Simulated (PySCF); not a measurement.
A series of substituents X on one scaffold: formyl-X. Isolated molecules, 0 K electronic values unless said otherwise. One relaxed conformer stands for each flexible species; it need not be the lowest. Strings in code marks are SMILES.

The S1–T1 gap (TDA) from two functionals at the same geometries (B3LYP-D3(BJ)/def2-TZVP), both in PySCF: PBE-D3(BJ)/def2-TZVP and B3LYP-D3(BJ)/def2-TZVP. B3LYP has the VWN-RPA correlation part, as in Gaussian. Excitations are Tamm–Dancoff values on a coarser integration grid. The basis has no diffuse functions, so Rydberg states are missing or too high.

```tsv
species	PBE-D3(BJ)/def2-TZVP (eV)	B3LYP-D3(BJ)/def2-TZVP (eV)
X = isopropyl (`CC(C)C=O` (C–C–C–O torsion 119°))	0.64	0.62
X = amino (`NC=O`)	0.57	0.54
X = cyano	0.66	0.66
X = acetyl	0.57	0.58
X = mercapto (`O=CS` (O–C–S–H torsion 0°))	0.58	0.56
X = borono	0.75	0.73
X = isocyano (`[C-]#[N+]C=O`)	0.66	0.66
X = difluoromethyl (`O=CC(F)F` (O–C–C–F torsion 122°))	0.70	0.68
X = methylamino	0.55	0.53
X = thioformyl	0.54	0.55
```

Over these rows, drawn at random from the members with no instability flagged (it was tested for open shells, ions and some series alone), PBE minus B3LYP-D3(BJ): mean +0.01 eV, from -0.01 eV to +0.03 eV.
